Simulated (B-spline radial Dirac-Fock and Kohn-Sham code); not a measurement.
**Relativistic shifts of the levels of Es³⁵⁺**

System: einsteinium as Es³⁵⁺, [Kr] 4d10 4f14 5s2 5p2.

Both columns are ΔSCF binding energies of the configuration average from a radial B-spline solver: non-relativistic Hartree-Fock with a point nucleus, and Dirac-Fock with a finite nucleus and the Coulomb interaction alone, averaged over the two j levels with weights 2j+1.

| shell | Hartree-Fock (eV) | Dirac-Fock (eV) | shift (eV) | shift (%) |
| --- | --- | --- | --- | --- |
| 1s | 118776.6 | 140519.9 | +21743.27 | +18.31 |
| 2s | 21983.5 | 28088.4 | +6104.85 | +27.77 |
| 2p | 21331.5 | 23464.4 | +2132.84 | +10.00 |
| 3s | 6541.6 | 8148.5 | +1606.87 | +24.56 |
| 3p | 6219.2 | 6849.6 | +630.40 | +10.14 |
| 3d | 5625.3 | 5610.0 | -15.30 | -0.27 |
| 4s | 2511.3 | 2981.3 | +470.03 | +18.72 |
| 4p | 2355.8 | 2540.7 | +184.84 | +7.85 |
| 4d | 2069.6 | 2071.5 | +1.93 | +0.09 |
| 4f | 1673.7 | 1633.8 | -39.91 | -2.38 |
| 5s | 1249.9 | 1408.6 | +158.70 | +12.70 |
| 5p | 1184.8 | 1248.3 | +63.47 | +5.36 |

Relativity binds 1s, 2s, 2p, 3s, 3p, 4s, 4p, 4d, 5s, 5p more strongly, among those listed most of all 2s in relative terms, and 3d, 4f more weakly, because the contracted s and p shells screen the nucleus better.

Values without a named source are computed, but for edge energies of neutral atoms, which are taken from tables.
